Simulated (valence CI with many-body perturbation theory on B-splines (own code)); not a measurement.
**Cf⁹⁰⁺: electric-dipole lines**

Level of theory: configuration interaction combined with many-body perturbation theory (CI+MBPT): six valence electrons over a frozen Dirac-Fock core [He], a basis of 9 s, 9 p, 8 d, 6 f, 3 g, 1 h functions for each j, with the one-electron correlation potential Σ1, the two-electron term Σ2, the three-electron term Σ3, Breit, model QED; selected CI, second order for the rest, scaled by the run's own slope (own B-spline code, finite nucleus).

No measured spectrum was set against this ion. As an estimate, large intervals hold to a few tenths of a per cent, small ones and those within an open d or f shell to about a per cent. Among the levels kept, up to 1800 cm⁻¹ of a level comes from second order outside the variational space, and about a tenth of that is noise between levels of different J, which matters for small intervals.

Lines 101 to 150 of 219 in falling wavelength, among levels below 173150 × 10³ cm⁻¹, chosen from the strongest by gf and those to the six lowest levels. Wavelengths and rates use the calculated energies. Electric multipoles are in the length gauge with retardation, E1 and E2 with the static RPA response of the core. Weak lines are less certain than strong ones. Lines between different terms over intervals too small for the method are left out, as are lines whose strength nearly cancels. The highest levels of a list are the least certain.

Levels are named by their leading jj configuration (3d3/2^4 stands for four electrons in 3d with j = 3/2), which in mixed levels can hold well under half, so a name can repeat and another be missing. Letters in brackets count levels of one name in rising energy.

| λ vac (Å) | Upper | Lower | A (s⁻¹) | S (a.u.) with core polarisation | S without |
| --- | --- | --- | --- | --- | --- |
| 2.077 | (2s 2p1/2^2 2p3/2^2 3s) J=3 | (2s^2 2p1/2^2 2p3/2 3s) J=2 | 6.00e+13 | 1.86e-03 | 1.86e-03 |
| 2.074 | (2s 2p1/2^2 2p3/2^2 3p1/2) J=3 | (2s^2 2p1/2^2 2p3/2 3p1/2) J=2 | 5.91e+13 | 1.82e-03 | 1.82e-03 |
| 2.074 | (2s 2p1/2^2 2p3/2^2 3p1/2) J=2 [a] | (2s^2 2p1/2^2 2p3/2 3p1/2) J=1 | 5.29e+13 | 1.16e-03 | 1.17e-03 |
| 2.073 | (2s 2p1/2^2 2p3/2^2 3p1/2) J=2 [a] | (2s^2 2p1/2^2 2p3/2 3p1/2) J=2 | 7.06e+12 | 1.55e-04 | 1.55e-04 |
| 2.065 | (2s 2p1/2^2 2p3/2^2 3s) J=2 [a] | (2s^2 2p1/2^2 2p3/2 3s) J=1 | 3.45e+13 | 7.50e-04 | 7.51e-04 |
| 2.060 | (2s 2p1/2^2 2p3/2^2 3s) J=2 [a] | (2s^2 2p1/2^2 2p3/2 3s) J=2 | 3.69e+13 | 7.96e-04 | 7.97e-04 |
| 2.044 | (2s 2p1/2^2 2p3/2^3) J=2 | (2s^2 2p1/2^2 2p3/2^2) J=2 | 1.86e+14 | 3.92e-03 | 3.92e-03 |
| 2.035 | (2s 2p1/2 2p3/2^4) J=0 | (2s^2 2p1/2 2p3/2^3) J=1 | 3.73e+14 | 1.55e-03 | 1.55e-03 |
| 2.032 | (2s 2p1/2^2 2p3/2^3) J=1 | (2s^2 2p1/2^2 2p3/2^2) J=0 | 1.22e+14 | 1.51e-03 | 1.51e-03 |
| 2.026 | (2p1/2^2 2p3/2^4) J=0 | (2s 2p1/2^2 2p3/2^3) J=1 | 7.49e+14 | 3.07e-03 | 3.07e-03 |
| 2.026 | (2s 2p1/2 2p3/2^4) J=1 | (2s^2 2p1/2 2p3/2^3) J=2 | 3.22e+14 | 3.97e-03 | 3.97e-03 |
| 2.024 | (2s 2p1/2^2 2p3/2^2 3s) J=1 [a] | (2s^2 2p1/2^2 2p3/2 3s) J=1 | 3.00e+13 | 3.68e-04 | 3.68e-04 |
| 2.021 | (2s 2p1/2^2 2p3/2^2 3s) J=1 [b] | (2s^2 2p1/2^2 2p3/2 3s) J=1 | 3.27e+14 | 3.99e-03 | 4.00e-03 |
| 2.020 | (2s 2p1/2 2p3/2^4) J=1 | (2s^2 2p1/2 2p3/2^3) J=1 | 6.21e+13 | 7.58e-04 | 7.59e-04 |
| 2.020 | (2s 2p1/2^2 2p3/2^2 3s) J=1 [a] | (2s^2 2p1/2^2 2p3/2 3s) J=2 | 1.71e+14 | 2.08e-03 | 2.08e-03 |
| 2.020 | (2s 2p1/2^2 2p3/2^2 3p1/2) J=1 [a] | (2s^2 2p1/2^2 2p3/2 3p1/2) J=1 | 2.21e+13 | 2.70e-04 | 2.70e-04 |
| 2.020 | (2s 2p1/2^2 2p3/2^2 3p1/2) J=1 [a] | (2s^2 2p1/2^2 2p3/2 3p1/2) J=2 | 1.78e+14 | 2.17e-03 | 2.17e-03 |
| 2.019 | (2s 2p1/2^2 2p3/2^2 3p1/2) J=1 [b] | (2s^2 2p1/2^2 2p3/2 3p1/2) J=1 | 3.31e+14 | 4.03e-03 | 4.03e-03 |
| 2.019 | (2s 2p1/2^2 2p3/2^2 3p1/2) J=1 [b] | (2s^2 2p1/2^2 2p3/2 3p1/2) J=2 | 5.47e+13 | 6.67e-04 | 6.67e-04 |
| 2.019 | (2s 2p1/2^2 2p3/2^2 3p1/2) J=2 [b] | (2s^2 2p1/2^2 2p3/2 3p1/2) J=1 | 3.81e+13 | 7.74e-04 | 7.75e-04 |
| 2.019 | (2s 2p1/2^2 2p3/2^2 3p1/2) J=0 | (2s^2 2p1/2^2 2p3/2 3p1/2) J=1 | 1.97e+14 | 7.99e-04 | 8.00e-04 |
| 2.019 | (2s 2p1/2^2 2p3/2^2 3p1/2) J=2 [b] | (2s^2 2p1/2^2 2p3/2 3p1/2) J=2 | 3.45e+14 | 7.00e-03 | 7.01e-03 |
| 2.016 | (2s 2p1/2^2 2p3/2^2 3s) J=2 [b] | (2s^2 2p1/2^2 2p3/2 3s) J=1 | 5.26e+13 | 1.06e-03 | 1.06e-03 |
| 2.016 | (2s 2p1/2^2 2p3/2^2 3s) J=1 [b] | (2s^2 2p1/2^2 2p3/2 3s) J=2 | 6.17e+13 | 7.49e-04 | 7.50e-04 |
| 2.012 | (2s 2p1/2^2 2p3/2^2 3s) J=2 [b] | (2s^2 2p1/2^2 2p3/2 3s) J=2 | 3.13e+14 | 6.29e-03 | 6.30e-03 |
| 2.005 | (2s 2p1/2^2 2p3/2^2 3s) J=0 | (2s^2 2p1/2^2 2p3/2 3s) J=1 | 1.88e+14 | 7.49e-04 | 7.50e-04 |
| 2.001 | (2s 2p1/2^2 2p3/2^3) J=1 | (2s^2 2p1/2^2 2p3/2^2) J=2 | 3.28e+14 | 3.90e-03 | 3.90e-03 |
| 1.385 | (2s^2 2p1/2^2 2p3/2 3p1/2) J=2 | (2s 2p1/2^2 2p3/2^3) J=1 | 2.36e+10 | 1.55e-07 | 1.55e-07 |
| 1.385 | (2s^2 2p1/2^2 2p3/2 3p1/2) J=1 | (2s 2p1/2^2 2p3/2^3) J=1 | 1.20e+10 | 4.70e-08 | 4.70e-08 |
| 1.365 | (2s^2 2p1/2^2 2p3/2 3p1/2) J=2 | (2s 2p1/2^2 2p3/2^3) J=2 | 1.36e+09 | 8.57e-09 | 8.58e-09 |
| 1.365 | (2s^2 2p1/2^2 2p3/2 3p1/2) J=1 | (2s 2p1/2^2 2p3/2^3) J=2 | 3.87e+10 | 1.46e-07 | 1.46e-07 |
| 1.303 | (2s^2 2p1/2^2 2p3/2 3s) J=2 | (2s^2 2p1/2 2p3/2^3) J=2 | 4.15e+09 | 2.27e-08 | 2.27e-08 |
| 1.301 | (2s^2 2p1/2^2 2p3/2 3s) J=1 | (2s^2 2p1/2 2p3/2^3) J=2 | 1.38e+09 | 4.50e-09 | 4.50e-09 |
| 1.301 | (2s^2 2p1/2^2 2p3/2 3s) J=2 | (2s^2 2p1/2 2p3/2^3) J=1 | 5.81e+08 | 3.16e-09 | 3.16e-09 |
| 1.299 | (2s^2 2p1/2^2 2p3/2 3s) J=1 | (2s^2 2p1/2 2p3/2^3) J=1 | 7.22e+09 | 2.34e-08 | 2.34e-08 |
| 1.179 | (2s^2 2p1/2^2 2p3/2 3p3/2) J=1 | (2s 2p1/2^2 2p3/2^3) J=1 | 4.44e+09 | 1.08e-08 | 1.08e-08 |
| 1.174 | (2s^2 2p1/2^2 2p3/2 3p3/2) J=2 | (2s 2p1/2^2 2p3/2^3) J=1 | 1.26e+09 | 5.02e-09 | 5.02e-09 |
| 1.170 | (2s^2 2p1/2^2 2p3/2 3p3/2) J=0 | (2s 2p1/2^2 2p3/2^3) J=1 | 3.31e+11 | 2.61e-07 | 2.61e-07 |
| 1.165 | (2s^2 2p1/2^2 2p3/2 3p3/2) J=3 | (2s 2p1/2^2 2p3/2^3) J=2 | 3.80e+10 | 2.07e-07 | 2.07e-07 |
| 1.165 | (2s^2 2p1/2^2 2p3/2 3p3/2) J=1 | (2s 2p1/2^2 2p3/2^3) J=2 | 1.19e+11 | 2.79e-07 | 2.79e-07 |
| 1.160 | (2s^2 2p1/2^2 2p3/2 3p3/2) J=2 | (2s 2p1/2^2 2p3/2^3) J=2 | 5.25e+10 | 2.02e-07 | 2.02e-07 |
| 1.083 | (2s^2 2p1/2^2 2p3/2 3d3/2) J=2 | (2s^2 2p1/2 2p3/2^3) J=2 | 7.97e+09 | 2.50e-08 | 2.50e-08 |
| 1.082 | (2s^2 2p1/2^2 2p3/2 3d3/2) J=3 | (2s^2 2p1/2 2p3/2^3) J=2 | 1.48e+09 | 6.47e-09 | 6.48e-09 |
| 1.082 | (2s^2 2p1/2^2 2p3/2 3d3/2) J=2 | (2s^2 2p1/2 2p3/2^3) J=1 | 3.84e+10 | 1.20e-07 | 1.20e-07 |
| 1.082 | (2s 2p1/2 2p3/2^4) J=1 | (2s^2 2p1/2^2 2p3/2^2) J=0 | 2.15e+09 | 4.04e-09 | 4.03e-09 |
| 1.082 | (2s^2 2p1/2^2 2p3/2 3d3/2) J=1 | (2s^2 2p1/2 2p3/2^3) J=2 | 3.09e+10 | 5.79e-08 | 5.79e-08 |
| 1.080 | (2s^2 2p1/2^2 2p3/2 3d3/2) J=1 | (2s^2 2p1/2 2p3/2^3) J=1 | 1.61e+09 | 3.00e-09 | 3.00e-09 |
| 1.079 | (2s^2 2p1/2^2 2p3/2 3d3/2) J=0 | (2s^2 2p1/2 2p3/2^3) J=1 | 1.83e+10 | 1.13e-08 | 1.13e-08 |
| 1.073 | (2s 2p1/2 2p3/2^4) J=1 | (2s^2 2p1/2^2 2p3/2^2) J=2 | 3.24e+11 | 5.92e-07 | 5.93e-07 |
| 1.050 | (2s^2 2p1/2^2 2p3/2 3d5/2) J=2 | (2s^2 2p1/2 2p3/2^3) J=2 | 2.48e+09 | 7.09e-09 | 7.11e-09 |

Run time: the calculation behind this took 3.9 min on one thread of Intel Xeon at 2.3 GHz. The host was shared with other jobs.
